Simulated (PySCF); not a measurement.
NMR problem set

- coordinates at the GFN2-xTB level
- J: B3LYP/pcJ-1 (spin–dipole term left out of most H,H and C,H couplings)
- GIAO PBE0/pcSseg-1 shieldings
- code: PySCF 2.14
- no relativistic terms, isolated molecule, one computed conformer, averaged over atoms made equivalent by symmetry, fast rotation or ring inversion

δ = σ(ref) − σ, references computed at the same level: 1H and 13C vs TMS. Multiplet labels drop J under 1 Hz and among equivalent protons, and merge close values. Unscaled 3J(H,H) run several per cent high. Where no couplings were computed, multiplicities follow the n + 1 count of equivalent neighbours, and m marks all less simple cases (inequivalent or close neighbours, rings, F or P nearby). One-bond C–F couplings are unscaled and too large by tens of Hz. Shifts are as computed. Against solution values, carbons near 30 ppm lie about +3 ppm off and those near 130 ppm about +5 ppm. Of 1211 compounds with measured shifts, 218 miss one by over three times the rms of a fit or turn the order of signals round; such compounds aren't used in these exercises.

Q: C$_{4}$H$_{8}$OSi$_{2}$. 1H NMR (400 MHz, computed): δ 7.21 (d, 1H), 7.00 (m, 1H), 6.90 (m, 1H), 5.32 (s, 2H), 4.81 (m, 2H), 4.48 (m, 1H). 13C{1H} NMR (computed): δ 163.9, 155.1, 145.1, 93.3. Identify the compound.

A: SMILES C=C1[SiH2]C=CO[SiH2]1. Rings plus π bonds: 3 (1 ring in the answer). 4 carbon signals for 4 carbons: no two carbons are equivalent. Carbon types of the structure: 1 × C, 2 × CH, 1 × CH2, leaving 4 H on heteroatoms. δC 163.9: alkene carbon bearing oxygen; an sp2 carbon further deshielded by the attached heteroatom. δC 155.1: terminal =CH2 carbon; an sp2 carbon of a C=C bond. δC 145.1: fully substituted alkene carbon; as expected for a trigonal carbon in a double bond. δC 93.3: β carbon of an enol-ether or enamine type C=C; the O or N lone pair pushes π density onto this β carbon and shields it.

The shifts were computed for this structure.

Q: C$_{5}$H$_{7}$F. 1H NMR (500 MHz, computed): δ 6.68 (m, 1H), 5.86 (dtd, J = 3.7, 2.8, 1.5 Hz, 1H), 5.58 (dt, J = 6.9, 2.6 Hz, 1H), 5.48 (dtd, J = 53.0, 2.7, 1.0 Hz, 2H), 5.33 (dd, J = 13.1, 1.5 Hz, 1H), 5.12 (d, J = 19.3 Hz, 1H). 13C{1H} NMR (computed): δ 149.5 (C, d, J = 12.2 Hz), 144.5 (CH, d, J = 2.6 Hz), 123.1 (CH2, d, J = 14.4 Hz), 117.8 (CH2), 85.7 (CH2, d, J = 226.5 Hz). Give a structure.

A: `InChI=1S/C5H7F/c1-3-5(2)4-6/h3H,1-2,4H2`. The formula gives 2 degrees of unsaturation (no ring in the answer). 5 carbon signals for 5 carbons: no two carbons are equivalent. Carbon types of the structure: 1 × C, 1 × CH, 3 × CH2, which accounts for all hydrogens. δC 149.5: fully substituted alkene carbon; the olefinic region. δC 144.5: alkene CH; the olefinic region. δC 123.1, 117.8: terminal =CH2 carbon; the olefinic region. δC 85.7: allylic sp3 CH2 bonded to F; deshielded by the electronegative neighbour.

The shifts were computed for this structure.

Wall times: PBE0/pcSseg-1 NMR shielding (2 runs, 13 to 15 atoms), 12 to 15 s each; B3LYP/pcJ-1 indirect spin-spin coupling (13 atoms), 27 s. They ran on one thread of AMD EPYC 9R45 (where recorded). Each time covers all that its run computed. Some hosts were shared, so the times are rough.
